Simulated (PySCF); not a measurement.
PySCF input (TPSSh/def2-TZVPD):

```python
from pyscf import gto, scf, dft

mol = gto.M(
    atom='''
    In    1.27230024    0.09623716   -0.01291299
    I    -0.74208703    1.79321673   -1.46642343
    I    -0.43419054   -1.88219071    1.47836185
    ''',
    basis='def2-tzvpd',
    ecp='def2-tzvp',
    charge=-1,
    spin=0,
    verbose=4,
)

mf = dft.RKS(mol, xc='tpssh').density_fit(auxbasis='def2-universal-jkfit')
mf.grids.level = 3
mf.conv_tol = 1e-9
mf.max_cycle = 100
mf.max_memory = 1500
mf.kernel()
if not mf.converged:
    mf = mf.newton()
    mf.kernel(mf.make_rdm1())
mf.analyze()
```

End of the output:

```
Extra cycle  E= -785.521247482436  delta_E= -9.09e-13  |g|= 2.04e-06  |ddm|= 5.1e-06
converged SCF energy = -785.521247482436
**** SCF Summaries ****
Total Energy =                        -785.521247482435797
Nuclear Repulsion Energy =             254.773956918194841
One-electron Energy =                -1892.880610652805899
Two-electron Energy =                  852.585406252175176
Two-electron Coulomb Energy =          913.693097127377314
DFT Exchange-Correlation Energy =      -61.107690875202167
HOMO-LUMO gap [eV] =                     3.390238105002461
**** MO energy ****
MO #1   energy= -6.56954871274429  occ= 2
MO #2   energy= -6.5695459765308   occ= 2
MO #3   energy= -4.60086260199426  occ= 2
MO #4   energy= -4.600860294226    occ= 2
MO #5   energy= -4.59860331397341  occ= 2
MO #6   energy= -4.59860159893418  occ= 2
MO #7   energy= -4.59790647072356  occ= 2
MO #8   energy= -4.59790246320015  occ= 2
MO #9   energy= -4.45125843034985  occ= 2
MO #10  energy= -2.86767282920572  occ= 2
MO #11  energy= -2.86350185164843  occ= 2
MO #12  energy= -2.86308294877803  occ= 2
MO #13  energy= -1.67455261984297  occ= 2
MO #14  energy= -1.67454959258344  occ= 2
MO #15  energy= -1.6739479754476   occ= 2
MO #16  energy= -1.67394700129493  occ= 2
MO #17  energy= -1.67336853855662  occ= 2
MO #18  energy= -1.67335528502794  occ= 2
MO #19  energy= -1.67138387810462  occ= 2
MO #20  energy= -1.67137814443626  occ= 2
MO #21  energy= -1.6713433864005   occ= 2
MO #22  energy= -1.67133639152835  occ= 2
MO #23  energy= -0.576247564442565 occ= 2
MO #24  energy= -0.574286630556922 occ= 2
MO #25  energy= -0.573832877738266 occ= 2
MO #26  energy= -0.572540866597054 occ= 2
MO #27  energy= -0.570202458894341 occ= 2
MO #28  energy= -0.478136908689232 occ= 2
MO #29  energy= -0.473603956017804 occ= 2
MO #30  energy= -0.201630275290735 occ= 2
MO #31  energy= -0.113507174608972 occ= 2
MO #32  energy= -0.0957953685787759 occ= 2
MO #33  energy= -0.094784436245558 occ= 2
MO #34  energy= -0.088167096626373 occ= 2
MO #35  energy= -0.0822478326219046 occ= 2
MO #36  energy= -0.0619029400824802 occ= 2
MO #37  energy= 0.0626860133251368 occ= 0
MO #38  energy= 0.0894672651618249 occ= 0
MO #39  energy= 0.097743920385916  occ= 0
MO #40  energy= 0.0991853253929674 occ= 0
MO #41  energy= 0.120984085710629  occ= 0
MO #42  energy= 0.123172951689642  occ= 0
MO #43  energy= 0.126247499083784  occ= 0
MO #44  energy= 0.133212971776799  occ= 0
MO #45  energy= 0.133636496351598  occ= 0
MO #46  energy= 0.140567055734771  occ= 0
MO #47  energy= 0.163205440733345  occ= 0
MO #48  energy= 0.169460199003603  occ= 0
MO #49  energy= 0.180483729232275  occ= 0
MO #50  energy= 0.180819200714095  occ= 0
MO #51  energy= 0.190017548258392  occ= 0
MO #52  energy= 0.204328109927314  occ= 0
MO #53  energy= 0.219783738155232  occ= 0
MO #54  energy= 0.22117746046619   occ= 0
MO #55  energy= 0.232019999384618  occ= 0
MO #56  energy= 0.233302075445035  occ= 0
MO #57  energy= 0.247219533347756  occ= 0
MO #58  energy= 0.254679701894442  occ= 0
MO #59  energy= 0.257270474920001  occ= 0
MO #60  energy= 0.264562004418861  occ= 0
MO #61  energy= 0.265713715121584  occ= 0
MO #62  energy= 0.267157467151529  occ= 0
MO #63  energy= 0.269609944593866  occ= 0
MO #64  energy= 0.288243828009845  occ= 0
MO #65  energy= 0.313195681733628  occ= 0
MO #66  energy= 0.322325113411088  occ= 0
MO #67  energy= 0.361299430484027  occ= 0
MO #68  energy= 0.370382386091029  occ= 0
MO #69  energy= 0.375542066055056  occ= 0
MO #70  energy= 0.384042480029234  occ= 0
MO #71  energy= 0.410985878509796  occ= 0
MO #72  energy= 0.421073728339543  occ= 0
MO #73  energy= 0.426053324714529  occ= 0
MO #74  energy= 0.43079775727669   occ= 0
MO #75  energy= 0.451548907217594  occ= 0
MO #76  energy= 0.452629765407734  occ= 0
MO #77  energy= 0.485380102319935  occ= 0
MO #78  energy= 0.500387245167823  occ= 0
MO #79  energy= 0.506723569902658  occ= 0
MO #80  energy= 0.516105477359859  occ= 0
MO #81  energy= 0.517886622558599  occ= 0
MO #82  energy= 0.526105662041633  occ= 0
MO #83  energy= 0.534197067535469  occ= 0
MO #84  energy= 0.539326868017679  occ= 0
MO #85  energy= 0.546190211069198  occ= 0
MO #86  energy= 0.583932217759814  occ= 0
MO #87  energy= 0.612088512378961  occ= 0
MO #88  energy= 0.630063328995391  occ= 0
MO #89  energy= 0.689305830717299  occ= 0
MO #90  energy= 0.739831086162765  occ= 0
MO #91  energy= 0.758373068867493  occ= 0
MO #92  energy= 0.796916125256385  occ= 0
MO #93  energy= 0.811637844961044  occ= 0
MO #94  energy= 0.836170835112202  occ= 0
MO #95  energy= 0.848342497289419  occ= 0
MO #96  energy= 0.849254351492236  occ= 0
MO #97  energy= 0.849622501565862  occ= 0
MO #98  energy= 0.85061094295638   occ= 0
MO #99  energy= 0.972420611471566  occ= 0
MO #100 energy= 0.982506299268411  occ= 0
MO #101 energy= 1.03581363231542   occ= 0
MO #102 energy= 1.03839426720835   occ= 0
MO #103 energy= 1.03845876507382   occ= 0
MO #104 energy= 1.03852611471486   occ= 0
MO #105 energy= 1.03909284771148   occ= 0
MO #106 energy= 1.04168798493112   occ= 0
MO #107 energy= 1.04343738630893   occ= 0
[...]
```
